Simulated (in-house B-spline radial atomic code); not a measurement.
**Sg⁴⁺: [Ar] 3d10 4s1 4p6 4d10 4f14 5s2 5p6 5d10 5f14 6s2 6p6 6d3 (with a hole in an inner shell)**

All numbers are computed (Dirac-Hartree-Fock, average of configuration; Fermi nucleus of rms radius 5.96664 fm) with a radial B-spline atomic code at the basis-set limit, not measured.

Screening seen three ways: the hydrogenic charge with the same mean radius, Z_r = [3n² - l(l+1)]/(2<r>), the one with the same energy, Z_e = n√(-2ε), and Slater's rules. Values are occupation-weighted means over j. An effective charge above Z reflects the relativistic contraction of the inner shells.

```json
{"shell": "1s", "electrons": "2", "ε (eV)": "-166210", "<r> (bohr)": "0.01088", "Z_r": "137.90", "Z_e": "110.53", "Slater": "105.70"}
{"shell": "2s", "electrons": "2", "ε (eV)": "-33183", "<r> (bohr)": "0.04469", "Z_r": "134.26", "Z_e": "98.77", "Slater": "101.85"}
{"shell": "2p", "electrons": "6", "ε (eV)": "-26848", "<r> (bohr)": "0.04348", "Z_r": "114.99", "Z_e": "88.84", "Slater": "101.85"}
{"shell": "3s", "electrons": "2", "ε (eV)": "-8906.3", "<r> (bohr)": "0.1176", "Z_r": "114.83", "Z_e": "76.76", "Slater": "94.75"}
{"shell": "3p", "electrons": "6", "ε (eV)": "-7155.6", "<r> (bohr)": "0.1239", "Z_r": "100.93", "Z_e": "68.80", "Slater": "94.75"}
{"shell": "3d", "electrons": "10", "ε (eV)": "-5583.6", "<r> (bohr)": "0.116", "Z_r": "90.55", "Z_e": "60.77", "Slater": "84.85"}
{"shell": "4s", "electrons": "1", "ε (eV)": "-2566.7", "<r> (bohr)": "0.2529", "Z_r": "94.90", "Z_e": "54.94", "Slater": "78.60"}
{"shell": "4p", "electrons": "6", "ε (eV)": "-1969", "<r> (bohr)": "0.2748", "Z_r": "83.68", "Z_e": "48.12", "Slater": "78.60"}
{"shell": "4d", "electrons": "10", "ε (eV)": "-1387", "<r> (bohr)": "0.2867", "Z_r": "73.24", "Z_e": "40.39", "Slater": "67.85"}
{"shell": "4f", "electrons": "14", "ε (eV)": "-877.36", "<r> (bohr)": "0.2739", "Z_r": "65.71", "Z_e": "32.12", "Slater": "56.45"}
{"shell": "5s", "electrons": "2", "ε (eV)": "-680.11", "<r> (bohr)": "0.5064", "Z_r": "74.05", "Z_e": "35.35", "Slater": "49.20"}
{"shell": "5p", "electrons": "6", "ε (eV)": "-483.07", "<r> (bohr)": "0.5711", "Z_r": "63.91", "Z_e": "29.79", "Slater": "49.20"}
{"shell": "5d", "electrons": "10", "ε (eV)": "-273.93", "<r> (bohr)": "0.6567", "Z_r": "52.53", "Z_e": "22.44", "Slater": "35.85"}
{"shell": "6s", "electrons": "2", "ε (eV)": "-151.66", "<r> (bohr)": "1.077", "Z_r": "50.12", "Z_e": "20.03", "Slater": "17.35"}
{"shell": "6p", "electrons": "6", "ε (eV)": "-96.854", "<r> (bohr)": "1.305", "Z_r": "40.62", "Z_e": "16.01", "Slater": "17.35"}
{"shell": "5f", "electrons": "14", "ε (eV)": "-91.031", "<r> (bohr)": "0.8234", "Z_r": "38.26", "Z_e": "12.93", "Slater": "24.45"}
{"shell": "6d", "electrons": "3", "ε (eV)": "-47.274", "<r> (bohr)": "1.827", "Z_r": "27.92", "Z_e": "11.18", "Slater": "6.30"}
```

The least bound orbital is 6d5/2 at -46.51 eV, and it is also the most diffuse (<r> = 1.86 bohr). The part-filled 4s shell lies below the filled 5f shell in orbital energy.

Spin-orbit splittings of the orbital energies (j = l + 1/2 above j = l - 1/2 when positive): 2p 7980 eV, 3p 1921 eV, 3d 348.3 eV, 4p 543 eV, 4d 93.52 eV, 4f 26.69 eV, 5p 149 eV, 5d 22.5 eV, 6p 29.55 eV, 5f 4.236 eV, 6d 1.921 eV.

For the 1s electron the small component carries 17.9 % of the norm, the zero-frequency Breit interaction raises the level by 851 eV, self-energy by 643.8 eV, and vacuum polarisation lowers it by 203 eV.

The calculation behind this took 1.9 s of wall time on one thread (processor not recorded).
